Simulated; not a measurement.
Hs, configuration [Rn] 5f14 6d5 7s2 6f1 (not the ground configuration).

All-electron calculation, Dirac Kohn-Sham, PBEsol, spin-unpolarised, spherical densities, finite nucleus; open shells fill j = l - 1/2 first; Fermi nuclear charge, rms radius 5.97 fm (estimated from 0.836 A^(1/3) + 0.57 fm). Program: a radial shooting solver on a logarithmic mesh with Libxc functionals.

Energy parts (hartree):
part                        energy
total                  -42851.3402
kinetic                 58821.5092
electron-nucleus      -116486.2018
Hartree                 15456.0444
exchange-correlation     -642.6921

Orbitals (lengths in bohr, moments of r in powers of bohr; <r^-3> diverges for s and p1/2; r(max) is where P^2 peaks):
| orbital | occ. | eigenvalue (hartree) | <r> | r(max) | <r^-3> | <r^4> | small-component weight |
|---|---|---|---|---|---|---|---|
| 1s1/2 | 2 | -6373.338 | 0.01052 | 0.005813 | - | 7.880e-08 | 1.87e-01 |
| 2s1/2 | 2 | -1272.235 | 0.04320 | 0.03716 | - | 9.700e-06 | 4.58e-02 |
| 2p1/2 | 2 | -1237.478 | 0.03387 | 0.02482 | - | 5.160e-06 | 4.64e-02 |
| 2p3/2 | 4 | -913.0803 | 0.04655 | 0.03612 | 64330 | 0.00001386 | 3.59e-02 |
| 3s1/2 | 2 | -337.2679 | 0.1139 | 0.1064 | - | 0.0003473 | 1.61e-02 |
| 3p1/2 | 2 | -320.4457 | 0.1056 | 0.09711 | - | 0.0002826 | 1.61e-02 |
| 3p3/2 | 4 | -242.6838 | 0.1282 | 0.1191 | 17170 | 0.0005763 | 1.30e-02 |
| 3d3/2 | 4 | -216.2428 | 0.1095 | 0.09031 | 3104 | 0.0003496 | 1.29e-02 |
| 3d5/2 | 6 | -202.3440 | 0.1158 | 0.09580 | 2132 | 0.0004209 | 1.22e-02 |
| 4s1/2 | 2 | -94.24837 | 0.2447 | 0.2356 | - | 0.006587 | 6.19e-03 |
| 4p1/2 | 2 | -86.12729 | 0.2405 | 0.2300 | - | 0.006399 | 6.11e-03 |
| 4p3/2 | 4 | -64.30473 | 0.2823 | 0.2706 | 4941 | 0.01187 | 4.91e-03 |
| 4d3/2 | 4 | -51.59758 | 0.2742 | 0.2567 | 867.5 | 0.01141 | 4.68e-03 |
| 4d5/2 | 6 | -47.93791 | 0.2856 | 0.2674 | 575.5 | 0.01330 | 4.43e-03 |
| 4f5/2 | 6 | -31.21716 | 0.2655 | 0.2198 | 154.5 | 0.01129 | 4.08e-03 |
| 4f7/2 | 8 | -30.15751 | 0.2709 | 0.2244 | 140.9 | 0.01213 | 3.97e-03 |
| 5s1/2 | 2 | -23.53876 | 0.4881 | 0.4720 | - | 0.09901 | 2.28e-03 |
| 5p1/2 | 2 | -19.99231 | 0.4979 | 0.4777 | - | 0.1098 | 2.18e-03 |
| 5p3/2 | 4 | -13.93270 | 0.5824 | 0.5557 | 1363 | 0.2051 | 1.70e-03 |
| 5d3/2 | 4 | -8.75642 | 0.6225 | 0.5785 | 212.4 | 0.2855 | 1.46e-03 |
| 5d5/2 | 6 | -7.88210 | 0.6491 | 0.6014 | 137.7 | 0.3380 | 1.36e-03 |
| 5f5/2 | 6 | -1.91589 | 0.7936 | 0.6647 | 25.06 | 0.9717 | 9.12e-04 |
| 5f7/2 | 8 | -1.75084 | 0.8144 | 0.6784 | 22.32 | 1.090 | 8.72e-04 |
| 6s1/2 | 2 | -4.08630 | 1.029 | 0.9562 | - | 1.972 | 6.23e-04 |
| 6p1/2 | 2 | -2.89358 | 1.112 | 1.013 | - | 2.803 | 5.31e-04 |
| 6p3/2 | 4 | -1.77129 | 1.361 | 1.217 | 233.3 | 6.432 | 3.56e-04 |
| 6d3/2 | 4 | -0.48900 | 1.895 | 1.528 | 19.71 | 30.11 | 1.79e-04 |
| 6d5/2 | 1 | -0.41192 | 2.038 | 1.627 | 11.71 | 41.07 | 1.53e-04 |
| 6f5/2 | 1 | -0.01568 | 17.35 | 16.69 | 0.0006016 | 145700 | 8.84e-07 |
| 6f7/2 | 0 | -0.01568 | 17.35 | 16.69 | 0.0005992 | 145700 | 8.84e-07 |
| 7s1/2 | 2 | -0.50537 | 2.618 | 2.295 | - | 88.62 | 9.29e-05 |

The highest occupied level is 6f5/2 at -0.427 eV. The electron density at the nucleus is 2.456e+07 e/bohr^3. The density falls to 0.001 e/bohr^3 at r = 4.30 bohr.

Timing: the calculation behind this needed 0.27 s of wall time on one thread (processor not recorded).
